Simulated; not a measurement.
Values are calculated unless marked as measured or tabulated.
Problem. Coulomb parameter of the 5f shell of the berkelium ion Bk2+ in the model configuration [Rn] 5f8 7s1, as a second difference U = [E(n + 1) + E(n - 1) - 2 E(n)] / (1)^2 with all orbitals relaxed. "Bare": the charge of the atom changes with n. "Screened": the 7s shell takes up the change at fixed total charge, which measures U(5f,5f) + U(7s,7s) - 2 U(5f,7s). Code: a radial shooting solver on a logarithmic mesh with Libxc functionals. Model: scalar-relativistic Kohn-Sham, r2SCAN, spin-unpolarised, spherical densities, finite nucleus; meta-GGA in the generalised Kohn-Sham scheme; Fermi nuclear charge, rms radius 5.82 fm (estimated from 0.836 A^(1/3) + 0.57 fm). Estimate both.

Solution. U(bare) = 14.119 eV, U(screened by 7s) = 3.896 eV, against the Slater integral F0(5f,5f) = 21.299 eV with frozen orbitals.

Run times: 5 timed runs behind this took 0.17 to 0.19 s of wall time each (median 0.18 s), on one thread (processor not recorded).
